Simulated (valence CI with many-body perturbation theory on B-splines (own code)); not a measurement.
# Forbidden lines of Ra¹⁵⁺

Level of theory: configuration interaction combined with many-body perturbation theory (CI+MBPT): five valence electrons over a frozen Dirac-Fock core [Xe] 4f14, radial functions for each j: 7 s, 7 p, 8 d, 6 f, 4 g, 1 h, with the one-electron correlation potential Σ1, the two-electron term Σ2, the three-electron term Σ3, Breit, model QED; selected CI, second order for the rest (own B-spline code, finite nucleus).

No measured levels were compared; by estimate terms of the open shell hold to 2 to 4 % of their energy, and close levels can change places. Among the levels kept, up to 320 cm⁻¹ of a level comes from second order outside the variational space, and about a tenth of that is noise between levels of different J, which matters for small intervals. The list stops below the first excitations out of the core. Only levels of the ground parity were solved; by the run's estimate the other parity begins above the list, which can be wrong where configurations are misplaced.

Lines 1 to 50 of 120 in falling wavelength, among levels below 64.804 eV, chosen from the decays that carry over 1 % of a level's rate. Wavelengths and rates use the calculated energies, so an error of 2000 cm⁻¹ moves a line at 11060 Å by 22 % and its rate by three times that or more. Electric multipoles are in the length gauge, E1 and E2 with the static RPA response of the core. Weak lines are less certain than strong ones. Lines between different terms over intervals too small for the method are left out, as are lines whose strength nearly cancels. Where a level lies close to another of its J and parity, the split of strength between their lines is uncertain. Branching is blank where the lifetime is uncertain.

Levels are named by their leading jj configuration (3d3/2^4 stands for four electrons in 3d with j = 3/2), which in mixed levels can hold well under half, so a name can repeat and another be missing. Letters in brackets count levels of one name in rising energy.

```
λ vac (Å)                        Upper                        Lower  Type   A (s⁻¹)  Branch %
    24080     (5d3/2^3 5d5/2^2) J=11/2  (5d3/2^3 5d5/2^2) J=7/2 [a]    E2  2.16e-07          
    19830      (5d3/2^3 5d5/2^2) J=9/2     (5d3/2^3 5d5/2^2) J=11/2    M1  1.48e+00      11.2
    11060  (5d3/2^3 5d5/2^2) J=7/2 [b]  (5d3/2^3 5d5/2^2) J=5/2 [b]    M1  6.39e+00       5.0
    11000     (5d3/2^2 5d5/2^3) J=13/2     (5d3/2^2 5d5/2^3) J=11/2    M1  5.04e+00       1.2
    10870      (5d3/2^3 5d5/2^2) J=9/2  (5d3/2^3 5d5/2^2) J=7/2 [a]    M1  1.05e+01      80.0
     9821  (5d3/2^3 5d5/2^2) J=5/2 [b]  (5d3/2^3 5d5/2^2) J=3/2 [a]    M1  1.15e+01       2.3
     7523      (5d3/2^3 5d5/2^2) J=1/2  (5d3/2^3 5d5/2^2) J=3/2 [a]    M1  7.27e+01      96.4
     6529  (5d3/2^2 5d5/2^3) J=1/2 [a]  (5d3/2^3 5d5/2^2) J=3/2 [b]    M1  4.02e+01       1.2
     5365  (5d3/2^3 5d5/2^2) J=7/2 [a]  (5d3/2^3 5d5/2^2) J=5/2 [a]    M1  8.22e+01       7.1
     4859  (5d3/2^2 5d5/2^3) J=7/2 [b]  (5d3/2^2 5d5/2^3) J=9/2 [a]    M1  1.22e+01       1.1
     4752  (5d3/2^3 5d5/2^2) J=7/2 [b]  (5d3/2^3 5d5/2^2) J=7/2 [a]    M1  2.79e+01      21.8
     4664  (5d3/2^2 5d5/2^3) J=5/2 [b]  (5d3/2^3 5d5/2^2) J=3/2 [b]    M1  6.65e+01       2.1
     4594  (5d3/2^2 5d5/2^3) J=3/2 [a]  (5d3/2^2 5d5/2^3) J=5/2 [a]    M1  7.24e+01       1.2
     4106  (5d3/2^3 5d5/2^2) J=3/2 [b]      (5d3/2^3 5d5/2^2) J=1/2    M1  2.20e+01       3.0
     3950  (5d3/2^2 5d5/2^3) J=1/2 [b]  (5d3/2^2 5d5/2^3) J=3/2 [a]    M1  1.40e+02       3.6
     3861  (5d3/2^2 5d5/2^3) J=9/2 [c]  (5d3/2^2 5d5/2^3) J=9/2 [b]    M1  1.46e+02       9.0
     3825  (5d3/2^2 5d5/2^3) J=7/2 [b]  (5d3/2^2 5d5/2^3) J=7/2 [a]    M1  5.49e+01       4.7
     3641  (5d3/2^3 5d5/2^2) J=3/2 [b]  (5d3/2^3 5d5/2^2) J=5/2 [b]    M1  5.30e+01       7.1
     3263  (5d3/2^3 5d5/2^2) J=5/2 [b]  (5d3/2^3 5d5/2^2) J=5/2 [a]    M1  4.67e+02      92.7
     3198  (5d3/2^2 5d5/2^3) J=9/2 [a]  (5d3/2^3 5d5/2^2) J=7/2 [b]    M1  2.16e+02      11.7
     3026  (5d3/2^2 5d5/2^3) J=3/2 [c]  (5d3/2^2 5d5/2^3) J=1/2 [b]    M1  8.52e+01       2.0
     2878  (5d3/2^2 5d5/2^3) J=7/2 [a]  (5d3/2^3 5d5/2^2) J=5/2 [b]    M1  4.33e+02      16.1
     2848  (5d3/2^2 5d5/2^3) J=5/2 [c]  (5d3/2^3 5d5/2^2) J=3/2 [b]    M1  5.27e+02      12.3
     2732  (5d3/2^3 5d5/2^2) J=5/2 [a]        (5d3/2^4 5d5/2) J=5/2    M1  1.90e+03     100.0
     2697  (5d3/2^2 5d5/2^3) J=5/2 [a]  (5d3/2^3 5d5/2^2) J=7/2 [a]    M1  4.38e+02       7.9
     2662  (5d3/2^2 5d5/2^3) J=7/2 [a]      (5d3/2^3 5d5/2^2) J=9/2    M1  6.36e+02      23.6
     2656  (5d3/2^3 5d5/2^2) J=3/2 [b]  (5d3/2^3 5d5/2^2) J=3/2 [a]    M1  1.32e+02      17.8
     2533    (5d3/2 5d5/2^4) J=7/2 [a]  (5d3/2^2 5d5/2^3) J=5/2 [c]    M1  3.63e+02       5.1
     2521  (5d3/2^2 5d5/2^3) J=1/2 [a]      (5d3/2^3 5d5/2^2) J=1/2    M1  1.28e+03      37.8
     2508  (5d3/2^2 5d5/2^3) J=5/2 [b]  (5d3/2^3 5d5/2^2) J=7/2 [b]    M1  3.18e+02       9.9
     2466     (5d3/2^2 5d5/2^3) J=11/2      (5d3/2^3 5d5/2^2) J=9/2    M1  2.87e+02      15.0
     2420  (5d3/2^2 5d5/2^3) J=3/2 [b]  (5d3/2^2 5d5/2^3) J=5/2 [a]    M1  1.21e+02       6.6
     2365    (5d3/2 5d5/2^4) J=5/2 [a]  (5d3/2^2 5d5/2^3) J=3/2 [a]    M1  5.20e+02       4.9
     2305    (5d3/2 5d5/2^4) J=7/2 [a]  (5d3/2^2 5d5/2^3) J=9/2 [b]    M1  3.97e+02       5.5
     2287  (5d3/2^2 5d5/2^3) J=3/2 [a]      (5d3/2^3 5d5/2^2) J=1/2    M1  1.88e+02       3.0
     2193     (5d3/2^2 5d5/2^3) J=11/2     (5d3/2^3 5d5/2^2) J=11/2    M1  1.62e+03      85.0
     2139  (5d3/2^2 5d5/2^3) J=7/2 [a]  (5d3/2^3 5d5/2^2) J=7/2 [a]    M1  9.63e+02      35.7
     2135  (5d3/2^2 5d5/2^3) J=3/2 [a]  (5d3/2^3 5d5/2^2) J=5/2 [b]    M1  8.02e+02      12.8
     2135  (5d3/2^2 5d5/2^3) J=9/2 [c]     (5d3/2^2 5d5/2^3) J=11/2    M1  3.41e+01       2.1
     2083  (5d3/2^2 5d5/2^3) J=7/2 [c]  (5d3/2^2 5d5/2^3) J=5/2 [a]    M1  4.20e+01       1.6
     2079       (5d3/2 5d5/2^4) J=11/2  (5d3/2^2 5d5/2^3) J=9/2 [b]    M1  4.21e+02       6.8
     2076  (5d3/2^2 5d5/2^3) J=9/2 [a]     (5d3/2^3 5d5/2^2) J=11/2    M1  6.39e+02      34.6
     2045  (5d3/2^2 5d5/2^3) J=5/2 [b]  (5d3/2^3 5d5/2^2) J=5/2 [b]    M1  1.44e+03      44.8
     2015  (5d3/2^2 5d5/2^3) J=9/2 [b]  (5d3/2^3 5d5/2^2) J=7/2 [b]    M1  3.48e+02       7.7
     1929  (5d3/2^2 5d5/2^3) J=7/2 [b]  (5d3/2^3 5d5/2^2) J=7/2 [b]    M1  3.34e+02      28.8
     1911  (5d3/2^2 5d5/2^3) J=9/2 [a]  (5d3/2^3 5d5/2^2) J=7/2 [a]    M1  9.71e+02      52.6
     1888  (5d3/2^2 5d5/2^3) J=1/2 [a]  (5d3/2^3 5d5/2^2) J=3/2 [a]    M1  2.07e+03      60.9
     1882    (5d3/2 5d5/2^4) J=7/2 [a]  (5d3/2^2 5d5/2^3) J=5/2 [b]    M1  1.16e+03      16.1
     1868  (5d3/2^2 5d5/2^3) J=5/2 [c]  (5d3/2^3 5d5/2^2) J=7/2 [b]    M1  1.04e+03      24.3
     1840    (5d3/2 5d5/2^4) J=5/2 [a]  (5d3/2^2 5d5/2^3) J=7/2 [a]    M1  1.85e+03      17.5
```

The calculation behind this took 6.5 min on one thread of Intel Xeon 6975P-C (Granite Rapids). The host was shared, so the time is rough.
